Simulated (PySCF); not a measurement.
# Distorted geometries of [Gd(MeCOO)]2+

[Gd(MeCOO)]2+ (singlet in the valence; each metal's 4f electrons, 7 of them, lie in its core potential, out of spins and levels). PySCF 2.14.0, RKS BP86, Gd lcecp-1-SVP with ECP53, O def2-SVP, C def2-SVP, H def2-SVP; non-relativistic Hamiltonian with scalar-relativistic core potentials where named; density fitting; no spin-orbit coupling. Relaxed geometry:

```xyz
8

Gd    0.0206    0.0000   -0.4989
O     1.0921    0.0000    1.3416
O    -1.1065    0.0000    1.3160
C    -0.0189    0.0000    2.0644
C    -0.0306    0.0000    3.5238
H    -1.0596    0.0000    3.9274
H     0.5513   -0.8808    3.8910
H     0.5513    0.8808    3.8910
```

Question: Order these distorted geometries by energy above the relaxed one, lowest first.
A.
```xyz
8

Gd   -0.0080    0.0940   -0.4645
O     1.0537    0.0565    1.4302
O    -1.0866   -0.0205    1.3200
C     0.0325   -0.0207    2.0962
C    -0.0405   -0.0420    3.4934
H    -1.0599    0.0590    3.8580
H     0.5360   -0.9366    3.8659
H     0.5728    0.8105    3.8571
```
B.
```xyz
8

Gd   -0.0071    0.0128   -0.5175
O     1.1314   -0.0283    1.3517
O    -1.1074   -0.0184    1.3347
C    -0.0332   -0.0017    2.0459
C     0.0014   -0.0271    3.5584
H    -1.1127   -0.0053    3.9666
H     0.5695   -0.8579    3.8892
H     0.5580    0.9259    3.8272
```
C.
```xyz
8

Gd   -0.0108    0.0009   -0.4841
O     1.1165   -0.0045    1.3605
O    -1.1065    0.0329    1.2743
C    -0.0120   -0.0378    2.0789
C    -0.0049   -0.0225    3.5207
H    -1.0565    0.0159    3.9313
H     0.5330   -0.8980    3.9218
H     0.5411    0.9131    3.8528
```

Answer: C (0.11 eV), B (0.30 eV), A (0.34 eV).

Question: Which forces (eV/Å) act in the one that lies 0.11 eV up?

Answer: 
```
Gd   0.45  0.04 -0.45
O   -1.03 -0.31  0.28
O    0.46 -0.29  1.41
C    0.51  0.71 -1.75
C   -1.39  0.64  0.68
H    0.62 -0.11 -0.23
H    0.37 -0.21  0.16
H    0.00 -0.47 -0.10
```
Forces carry noise of the integration grid, about 0.01 to 0.03 eV/Å.

An lcecp potential fixes the number of 4f electrons, so in runs with it no electron can move into or out of that shell.

Timing: 4 timed runs behind this (inputs of 8 atoms) took 8 to 58 s of wall time each, on 2 threads of Arm Neoverse N1. The hosts were shared with other jobs.
